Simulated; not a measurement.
Reactions of Cl₂H₂NSTa, SMILES `[NH2][Ta](=[S])([Cl])[Cl]`.

Computed with an electronic-structure code on PBE0-D4/def2-TZVP structures; ΔE is electronic, products minus reactants. CCSD(T)/CBS is the MP2 limit (def2-TZVPP, def2-QZVPP) plus CCSD(T) − MP2 in def2-TZVPP, frozen cores. This one scheme is used for every species. Elements past krypton have def2 core potentials. For Ge, Nb, Ta outer-core shells are correlated without core-valence functions, which leaves a few kJ/mol of doubt a bond. Scalar relativity is left out up to krypton. Each species was taken in one conformer, which may not be the lowest.

Question: Order these by ΔE at CCSD(T)/CBS, lowest first. (Estimate.)
A. `[NH2][Ta](=[S])([Cl])[Cl]` + H₂O → `[OH][Ta](=[S])([Cl])[Cl]` + NH₃
B. `[NH2][Ta](=[S])([Cl])[Cl]` + NH₃ → `[NH2][Ta]([NH2])(=[S])[Cl]` + HCl
C. `[NH2][Ta](=[S])([Cl])[Cl]` + `[NH]=[Nb]([NH2])([NH2])[OH]` → `[NH2][Ta]([OH])(=[S])[Cl]` + `[NH]=[Nb]([NH2])([NH2])[Cl]`
D. `[NH2][Ta](=[S])([Cl])[Cl]` + `NCC1CO1` → `[NH2][Ta]([NH2])(=[S])[Cl]` + `ClCC1CO1`
E. `[NH2][Ta](=[S])([Cl])[Cl]` + `O[CH2][GeH3]` → `[OH][Ta](=[S])([Cl])[Cl]` + `N[CH2][GeH3]`
F. `[NH2][Ta](=[S])([Cl])[Cl]` + `N[Si](N)(Cl)Cl` → `[S]=[Ta]([Cl])([Cl])[Cl]` + `N[Si](N)(N)Cl`
G. `[NH2][Ta](=[S])([Cl])[Cl]` + CH₄ → `[CH3][Ta]([NH2])(=[S])[Cl]` + HCl
H. `[NH2][Ta](=[S])([Cl])[Cl]` + CH₄ → `[CH3][Ta](=[S])([Cl])[Cl]` + NH₃

Answer: E (-0.59 eV), A (-0.37 eV), C (-0.28 eV), F (-0.04 eV), D (+0.57 eV), B (+0.73 eV), H (+1.20 eV), G (+1.81 eV).

Largest T1 diagnostic: 0.020, for `[NH]=[Nb]([NH2])([NH2])[OH]`.

Wall times of runs on species here (2 to 12 atoms): PBE0-D4/def2-TZVPP single point (19 runs), 0.2 to 22 s each on 2 to 4 threads, plus one NVIDIA H100 GPU for one of the runs; CCSD(T)/def2-TZVPP single point (19 runs), 0.25 s to 6.7 min each on 2 to 4 threads, plus one NVIDIA H100 GPU for one of the runs. They ran on various AMD EPYC, Arm Neoverse and Intel Xeon processors (where recorded). Some hosts and some GPUs were shared with other jobs. The program was a development build.
